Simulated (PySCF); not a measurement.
Isomers of C6H8F2.

All values: PBE0/pcSseg-1 (PySCF) at GFN2-xTB geometries, gas phase, one conformer each.

Problem. Rank by LUMO energy, lowest first.
A. `[CH3:1][C@@:2]12[CH2:3][C@@H:4]1[C@@H:5]2[CH:6]([F:7])[F:8]` with C4–C5–C6–F7 -145°
B. `[CH3:1][C:2]([CH3:3])=[CH:4]/[C:5]([F:6])=[CH:7]/[F:8]` with C2–C4–C5–F6 3°
C. `[CH2:1]=[C:2]1[CH2:3][C@@H:4]([CH2:5][F:6])[C@@H:7]1[F:8]` with C3–C4–C5–F6 50°, C1–C2–C3–C4 -165°, C2–C3–C4–C5 -130°, C3–C4–C7–F8 129°, C1–C2–C7–C4 165°
D. `F[C@]12C[C@](C2)(F)CC1`

Solution. B (-0.70 eV), C (-0.28 eV), D (1.34 eV), A (1.49 eV).

Problem. Rank by the lowest IAO charge on any atom, lowest value first.
A. `F[C@]12CC[C@](F)(C1)C2`
B. `[CH3:1][C:2]([CH3:3])=[CH:4]/[C:5]([F:6])=[CH:7]/[F:8]` with C2–C4–C5–F6 3°
C. `[CH2:1]=[C:2]1[CH2:3][C@@H:4]([CH2:5][F:6])[C@@H:7]1[F:8]` with C3–C4–C5–F6 50°, C1–C2–C3–C4 -165°, C2–C3–C4–C5 -130°, C3–C4–C7–F8 129°, C1–C2–C7–C4 165°

Solution. B (-0.434 e), C (-0.333 e), A (-0.309 e).

Problem. Rank by the highest IAO charge on any atom, highest value first.
A. `F[C@]12CC[C@](F)(C1)C2`
B. `[CH3:1][C:2]([CH3:3])=[CH:4]/[C:5]([F:6])=[CH:7]/[F:8]` with C2–C4–C5–F6 3°
C. `[CH2:1]=[C:2]1[CH2:3][C@@H:4]([CH2:5][F:6])[C@@H:7]1[F:8]` with C3–C4–C5–F6 50°, C1–C2–C3–C4 -165°, C2–C3–C4–C5 -130°, C3–C4–C7–F8 129°, C1–C2–C7–C4 165°
D. `[CH3:1][C@@:2]12[CH2:3][C@@H:4]1[C@@H:5]2[CH:6]([F:7])[F:8]` with C4–C5–C6–F7 -145°

Solution. D (+0.443 e), A (+0.322 e), B (+0.241 e), C (+0.163 e).

All values together:

```csv
SMILES,μ (D),HOMO (eV),LUMO (eV),lowest IAO charge (e),highest IAO charge (e),lowest Hirshfeld charge (e),highest Hirshfeld charge (e)
FCC1(CF)[C@@H]2C[C@@H]21,1.53,-7.38,1.57,-0.335 (F),+0.168 (H),-0.119 (F),+0.061 (H)
CC(C)=C/C(F)=C/F,2.84,-6.32,-0.70,-0.434 (C),+0.241 (C),-0.124 (C),+0.061 (C/H)
F[C@]12CC[C@](F)(C1)C2,1.14,-8.60,1.34,-0.309 (C),+0.322 (C),-0.115 (F),+0.104 (C)
C=C1C[C@@H](CF)[C@@H]1F,1.67,-7.59,-0.28,-0.333 (F),+0.163 (C),-0.126 (F),+0.057 (C)
C[C@@]12C[C@@H]1[C@@H]2C(F)F,3.03,-7.28,1.49,-0.425 (C),+0.443 (C),-0.120 (F),+0.142 (C)
```

Conformers: `[F:1][CH2:2][C:3]1([CH2:4][F:5])[C@@H:6]2[CH2:7][C@H:8]12` with F1–C2–C3–C4 173°, C2–C3–C4–F5 53°; `[CH3:1][C:2]([CH3:3])=[CH:4]/[C:5]([F:6])=[CH:7]/[F:8]` with C2–C4–C5–F6 3°; `[CH2:1]=[C:2]1[CH2:3][C@@H:4]([CH2:5][F:6])[C@@H:7]1[F:8]` with C3–C4–C5–F6 50°, C1–C2–C3–C4 -165°, C2–C3–C4–C5 -130°, C3–C4–C7–F8 129°, C1–C2–C7–C4 165°; `[CH3:1][C@@:2]12[CH2:3][C@@H:4]1[C@@H:5]2[CH:6]([F:7])[F:8]` with C4–C5–C6–F7 -145°.

Timing: 5 timed runs behind this (PBE0/pcSseg-1 NMR shielding; inputs of 16 atoms) took 24 to 57 s of wall time each (median 38 s), on one thread of various Arm Neoverse and Intel Xeon processors. The hosts were shared with other jobs, which can slow a run.
